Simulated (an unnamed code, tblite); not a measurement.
Cost and result up the ladder for trans-Ni(CN)2(CNMe)2 (C6H6N4Ni) (17 atoms). The state is a singlet with charge 0. Geometry: PBE-D4/def2-SVP.

```xyz
17

Ni   -0.004   -0.002    0.003
C     1.593   -0.647   -0.713
N     2.603   -1.057   -1.162
C    -0.911   -0.690   -1.400
N    -1.501   -1.136   -2.313
C    -2.204   -1.676   -3.407
H    -2.355   -0.896   -4.181
H    -3.196   -2.046   -3.077
H    -1.633   -2.515   -3.853
C    -1.601    0.641    0.721
N    -2.611    1.042    1.177
C     0.905    0.690    1.403
N     1.497    1.140    2.313
C     2.211    1.681    3.401
H     2.235    0.951    4.235
H     1.720    2.610    3.755
H     3.252    1.911    3.098
```

The unnamed code on 2 threads of AMD EPYC 7R13 on a shared host and a share (18 GiB) of an NVIDIA H100 80GB HBM3; xTB runs through tblite. Times are rough, summed over both states, and most runs start from the orbitals of an earlier one. No level here is sound enough to serve as a yardstick. The other state is a triplet at its own geometry.

The xTB rows come from tblite. Correlated methods freeze 15 core orbitals; core or outer-core shells of Ni are correlated, in sets that lack core-valence functions. The name describes the singlet; other states may take another shape.

Run but left out: HF/STO-3G, PBE-QIDH/def2-TZVP (singlet: restricted singlet, unstable in another Hartree–Fock run and untested here); HF/def2-TZVP (singlet: restricted singlet, unstable towards broken spin symmetry).

Correlated methods converge slowly with the basis.

xTB has no spin-polarisation term.

```json
{"level": "GFN2-xTB", "functions": "55", "wall time": "–", "triplet − singlet (eV)": "1.63", "remarks": "–"}
{"level": "GFN1-xTB", "functions": "61", "wall time": "–", "triplet − singlet (eV)": "1.70", "remarks": "–"}
{"level": "PBE-D4/def2-TZVP", "functions": "391", "wall time": "15 s", "triplet − singlet (eV)": "1.58", "remarks": "restricted SCF unstable in HF (singlet)"}
{"level": "r2SCAN-D4/def2-TZVP (with forces)", "functions": "391", "wall time": "18 s", "triplet − singlet (eV)": "1.32", "remarks": "restricted SCF unstable in HF (singlet)"}
{"level": "RPA@PBE/def2-TZVP", "functions": "391", "wall time": "19 s", "triplet − singlet (eV)": "1.36", "remarks": "restricted SCF unstable in HF (singlet)"}
{"level": "PBE0-D4/def2-TZVP (with forces)", "functions": "391", "wall time": "55 s", "triplet − singlet (eV)": "1.26", "remarks": "restricted SCF unstable in HF (singlet)"}
```
